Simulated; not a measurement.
Effect of the nuclear size on neutral tennessine, [Rn] 5f14 6d10 7s2 7p5. Method: Dirac Kohn-Sham, LDA (Slater exchange, Perdew-Wang correlation), spin-unpolarised, spherical densities, finite nucleus; open shells are shared between the two j in proportion to 2j + 1; Fermi nuclear charge, rms radius 6.13 fm; computed with a radial shooting solver on a logarithmic mesh with Libxc functionals. The rms radius is varied about that value; shifts are against it.

rms radius (fm)	total energy shift (eV)	density at nucleus (e/bohr^3)	1s1/2 shift (meV)	2s1/2 shift (meV)	6s1/2 shift (meV)	6p1/2 shift (meV)	7s1/2 shift (meV)	7p1/2 shift (meV)	7p3/2 shift (meV)
5.4118	-997	6.292e+07	-344000	-78200	-445	-81.1	-73.1	-8.46	2.96
5.945	-255	5.703e+07	-88200	-20000	-114	-20.8	-18.7	-2.17	0.760
6.1289	0	5.524e+07	0.000	0.000	0.000	0.000	0.000	0.000	0.000
6.7418	849	4.999e+07	293000	66400	378	69.5	62.0	7.25	-2.53
7.3608	1700	4.558e+07	588000	133000	756	140	124	14.6	-5.09

Slopes of the eigenvalues against <r^2> in GHz/fm^2, as finite differences over the two radii next to the reference (eigenvalue slopes, not the field-shift constants of lines): 1s1/2 9120000, 2s1/2 2070000, 6s1/2 11800, 6p1/2 2160, 7s1/2 1930, 7p1/2 225, 7p3/2 -78.8.

Cost: 5 timed runs behind this took 0.29 s of wall time each, on one thread (processor not recorded).
